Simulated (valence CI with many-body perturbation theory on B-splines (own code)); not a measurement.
## Cn61+: E2, M1 decay

Method: valence CI with perturbative core correlation (CI+MBPT): five valence electrons over a frozen Dirac-Fock core [Kr] 4d10, radial functions for each j: 7 s, 7 p, 7 d, 7 f, 4 g, 2 h, with the one-electron correlation potential Σ1, the two-electron term Σ2, the three-electron term Σ3, Breit, model QED; selected CI, second order for the rest (own B-spline code, finite nucleus).

No measured spectrum was set against this ion. As an estimate, large intervals hold to a few tenths of a per cent, small ones and those within an open d or f shell to about a per cent. Among the levels kept, up to 450 cm⁻¹ of a level comes from second order outside the variational space, and about a tenth of that is noise between levels of different J, which matters for small intervals. Only levels of the ground parity were solved; by the run's estimate the other parity begins above the list, which can be wrong where configurations are misplaced. The start configuration was taken from a lighter ion of the sequence.

Lines 1 to 50 of 120 in falling wavelength, among levels below 828120 cm⁻¹, chosen from the decays that carry over 1 % of a level's rate. Wavelengths and rates use the calculated energies. Electric multipoles are in the length gauge, E1 and E2 with the static RPA response of the core. Weak lines are less certain than strong ones. Lines between different terms over intervals too small for the method are left out, as are lines whose strength nearly cancels. Branching is blank where the lifetime is uncertain.

Levels are named by their leading jj configuration (3d3/2^4 stands for four electrons in 3d with j = 3/2), which in mixed levels can hold well under half, so a name can repeat and another be missing. Letters in brackets count levels of one name in rising energy.

```
λ vac (nm)                         Upper                         Lower  Type   A (s⁻¹)  Branch %
      1483        (4f5/2^4 4f7/2) J=13/2    (4f5/2^4 4f7/2) J=11/2 [a]    M1  3.19e+00       1.0
     771.4    (4f5/2^4 4f7/2) J=11/2 [a]     (4f5/2^4 4f7/2) J=9/2 [a]    M1  2.72e+01     100.0
     459.3         (4f5/2^4 4f7/2) J=1/2     (4f5/2^4 4f7/2) J=3/2 [a]    M1  4.02e+02      76.1
     379.5     (4f5/2^4 4f7/2) J=9/2 [b]     (4f5/2^4 4f7/2) J=7/2 [b]    M1  2.48e+02       4.8
     301.6    (4f5/2^4 4f7/2) J=11/2 [b]     (4f5/2^4 4f7/2) J=9/2 [b]    M1  2.99e+02       8.5
     290.9        (4f5/2^4 4f7/2) J=13/2        (4f5/2^4 4f7/2) J=15/2    M1  3.10e+02      99.0
     288.1      (4f5/2^3 4f7/2^2) J=21/2  (4f5/2^3 4f7/2^2) J=17/2 [a]    E2  1.46e-07          
     274.7      (4f5/2^3 4f7/2^2) J=19/2  (4f5/2^3 4f7/2^2) J=17/2 [a]    M1  5.71e+02      94.6
     229.9  (4f5/2^3 4f7/2^2) J=17/2 [b]  (4f5/2^3 4f7/2^2) J=17/2 [a]    M1  2.03e+01       2.3
     177.3     (4f5/2^4 4f7/2) J=9/2 [b]    (4f5/2^4 4f7/2) J=11/2 [a]    M1  6.09e+02      11.7
     164.8  (4f5/2^3 4f7/2^2) J=17/2 [b]  (4f5/2^3 4f7/2^2) J=15/2 [a]    M1  1.41e+01       1.6
     160.5     (4f5/2^4 4f7/2) J=9/2 [a]     (4f5/2^4 4f7/2) J=7/2 [a]    M1  3.98e+03      98.0
     144.2     (4f5/2^4 4f7/2) J=9/2 [b]     (4f5/2^4 4f7/2) J=9/2 [a]    M1  7.56e+02      14.6
     120.8    (4f5/2^4 4f7/2) J=11/2 [b]        (4f5/2^4 4f7/2) J=13/2    M1  1.97e+03      56.3
     119.0   (4f5/2^3 4f7/2^2) J=5/2 [c]   (4f5/2^3 4f7/2^2) J=3/2 [a]    M1  5.20e+03       1.4
     111.7    (4f5/2^4 4f7/2) J=11/2 [b]    (4f5/2^4 4f7/2) J=11/2 [a]    M1  9.15e+02      26.2
     109.7     (4f5/2^4 4f7/2) J=7/2 [b]     (4f5/2^4 4f7/2) J=5/2 [a]    M1  9.42e+03      28.6
     101.2  (4f5/2^3 4f7/2^2) J=15/2 [c]  (4f5/2^3 4f7/2^2) J=15/2 [a]    M1  2.24e+03       1.3
     97.55    (4f5/2^4 4f7/2) J=11/2 [b]     (4f5/2^4 4f7/2) J=9/2 [a]    M1  3.13e+02       9.0
     94.94     (4f5/2^4 4f7/2) J=7/2 [b]     (4f5/2^4 4f7/2) J=7/2 [a]    M1  5.42e+03      16.5
     79.08     (4f5/2^4 4f7/2) J=5/2 [b]     (4f5/2^4 4f7/2) J=3/2 [a]    M1  5.07e+03       6.1
     78.66     (4f5/2^4 4f7/2) J=3/2 [b]         (4f5/2^4 4f7/2) J=1/2    M1  4.60e+02       2.9
     75.94     (4f5/2^4 4f7/2) J=9/2 [b]     (4f5/2^4 4f7/2) J=7/2 [a]    M1  3.57e+03      68.8
     73.92     (4f5/2^4 4f7/2) J=5/2 [b]     (4f5/2^4 4f7/2) J=5/2 [a]    M1  4.94e+03       6.0
     73.54     (4f5/2^4 4f7/2) J=7/2 [c]     (4f5/2^4 4f7/2) J=5/2 [b]    M1  4.57e+03      11.6
     67.16     (4f5/2^4 4f7/2) J=3/2 [b]     (4f5/2^4 4f7/2) J=3/2 [a]    M1  9.65e+02       6.1
     66.92     (4f5/2^4 4f7/2) J=5/2 [b]     (4f5/2^4 4f7/2) J=7/2 [a]    M1  3.93e+03       4.7
     65.05     (4f5/2^4 4f7/2) J=7/2 [c]     (4f5/2^4 4f7/2) J=9/2 [b]    M1  2.26e+03       5.8
     63.40     (4f5/2^4 4f7/2) J=3/2 [b]     (4f5/2^4 4f7/2) J=5/2 [a]    M1  9.73e+02       6.1
     55.53     (4f5/2^4 4f7/2) J=7/2 [c]     (4f5/2^4 4f7/2) J=7/2 [b]    M1  1.06e+03       2.7
     47.39  (4f5/2^3 4f7/2^2) J=13/2 [a]    (4f5/2^4 4f7/2) J=11/2 [b]    M1  1.37e+04       1.7
     44.83     (4f5/2^4 4f7/2) J=7/2 [c]     (4f5/2^4 4f7/2) J=9/2 [a]    M1  4.37e+03      11.1
     43.66   (4f5/2^3 4f7/2^2) J=7/2 [a]     (4f5/2^4 4f7/2) J=9/2 [b]    M1  2.05e+04       1.4
     42.29  (4f5/2^3 4f7/2^2) J=11/2 [a]     (4f5/2^4 4f7/2) J=9/2 [b]    M1  3.53e+04       3.8
     41.61   (4f5/2^3 4f7/2^2) J=9/2 [b]    (4f5/2^4 4f7/2) J=11/2 [b]    M1  3.26e+04       4.4
     41.51   (4f5/2^3 4f7/2^2) J=5/2 [b]     (4f5/2^4 4f7/2) J=5/2 [b]    M1  5.53e+04       4.6
     41.07   (4f5/2^3 4f7/2^2) J=3/2 [b]     (4f5/2^4 4f7/2) J=3/2 [b]    M1  8.14e+04      13.7
     39.16   (4f5/2^3 4f7/2^2) J=7/2 [a]     (4f5/2^4 4f7/2) J=7/2 [b]    M1  1.17e+05       7.7
     37.60   (4f5/2^3 4f7/2^2) J=3/2 [b]     (4f5/2^4 4f7/2) J=5/2 [b]    M1  9.75e+04      16.3
     36.94   (4f5/2^3 4f7/2^2) J=7/2 [b]     (4f5/2^4 4f7/2) J=9/2 [b]    M1  1.43e+04       2.1
     36.86     (4f5/2^4 4f7/2) J=7/2 [c]     (4f5/2^4 4f7/2) J=5/2 [a]    M1  2.24e+03       5.7
     36.57   (4f5/2^3 4f7/2^2) J=9/2 [b]     (4f5/2^4 4f7/2) J=9/2 [b]    M1  2.37e+05      32.3
     36.34   (4f5/2^3 4f7/2^2) J=9/2 [a]     (4f5/2^4 4f7/2) J=9/2 [a]    M1  1.31e+05       7.2
     36.07   (4f5/2^3 4f7/2^2) J=9/2 [d]    (4f5/2^4 4f7/2) J=11/2 [b]    M1  5.58e+04       7.3
     35.98  (4f5/2^3 4f7/2^2) J=15/2 [a]        (4f5/2^4 4f7/2) J=13/2    M1  1.01e+05      11.3
     35.94  (4f5/2^3 4f7/2^2) J=11/2 [c]    (4f5/2^4 4f7/2) J=11/2 [b]    M1  4.53e+05      62.2
     35.09   (4f5/2^3 4f7/2^2) J=5/2 [b]     (4f5/2^4 4f7/2) J=7/2 [b]    M1  1.22e+05      10.2
     35.04     (4f5/2^4 4f7/2) J=7/2 [c]     (4f5/2^4 4f7/2) J=7/2 [a]    M1  1.49e+03       3.8
     34.95  (4f5/2^3 4f7/2^2) J=11/2 [a]        (4f5/2^4 4f7/2) J=13/2    M1  1.29e+04       1.4
     34.81   (4f5/2^3 4f7/2^2) J=9/2 [c]     (4f5/2^4 4f7/2) J=9/2 [b]    M1  1.90e+04       3.8
```

The calculation behind this took 7.5 min of wall time on one thread of Intel Xeon Platinum 8488C (Sapphire Rapids). The host was shared with other jobs.
